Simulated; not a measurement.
Reactions of `C=C=C[SiH2]C`.

Program: an electronic-structure code. Geometries: PBE0-D4/def2-TZVP. ΔE: electronic, gas phase. CCSD(T)/CBS is the MP2 limit (def2-TZVPP, def2-QZVPP) plus CCSD(T) − MP2 in def2-TZVPP, frozen cores. This one scheme is used for every species. Functionals use def2-TZVPP. One conformer a species, not always the lowest. Close contacts that the SMILES don't draw, and that count in the energies: H···Al 1.95 Å in `CB[NH][AlH2]`.

```
                                                           reaction  PBE0-D4 (kcal/mol)  ωB97X-V (kcal/mol)  HF/CBS(def2) (kcal/mol)  PBE-D4 (kcal/mol)  CCSD(T)/CBS(def2) (kcal/mol)
              `C=C=C[SiH2]C` + `ClCCCl` → `C[SiH2]CCCl` + `C=C=CCl`                 6.9                 7.5                      9.8                6.0                           7.7
`C=C=C[SiH2]C` + `FC1OCN1[SiH3]` → `C=C=C[SiH2][SiH3]` + `CN1COC1F`                23.0                25.0                     28.3               21.6                          26.2
              `C=C=C[SiH2]C` + `OB(O)S` → `C[SiH2]SB(O)O` + `C=C=C`               -13.3               -13.2                    -12.4              -13.1                         -13.2
  `C=C=C[SiH2]C` + `O[SiH](Cl)Cl` → `C[SiH2][SiH](Cl)Cl` + `C=C=CO`                44.4                47.3                     53.1               41.6                          49.7
        `C=C=C[SiH2]C` + `C=NC(=N)O` → `C=NC(=N)OC` + `C=C=C[SiH3]`                21.7                20.1                     18.1               21.3                          21.4
                  `C=C=C[SiH2]C` + `CCCN` → `CCCNC` + `C=C=C[SiH3]`                17.8                17.0                     16.5               17.6                          18.1
  `C=C=C[SiH2]C` + `CB[NH][AlH2]` → `C[SiH2]B[NH][AlH2]` + `C=C=CC`                19.2                18.5                     16.9               18.6                          19.3
       `C=C=C[SiH2]C` + `CC1(F)C=C1` → `C=C=C[SiH](C)F` + `CC1C=C1`               -41.0               -41.3                    -44.6              -39.6                         -44.5
```

Largest T1 diagnostic: 0.015, for `C=NC(=N)O`.

Wall-clock times of runs on species here (6 to 16 atoms): PBE-D4/def2-TZVPP single point (24 runs), 0.75 to 4.3 s each on 2 to 4 threads, plus one NVIDIA H100 GPU for one of the runs; wB97X-V/def2-TZVPP single point (24 runs), 2.2 to 11 s each on 2 to 4 threads, plus one NVIDIA H100 GPU for one of the runs; PBE0-D4/def2-TZVP vibrational analysis (14 runs), 21 s to 3.4 min each on 2 to 4 threads; CCSD(T)/def2-QZVPP single point (3 runs), 18 s to 1.9 min each on 2 to 4 threads, plus one NVIDIA H100 GPU for 2 of the runs. They ran on various AMD EPYC, Arm Neoverse and Intel Xeon processors (where recorded). Some hosts and some GPUs were shared with other jobs. The program was a development build.
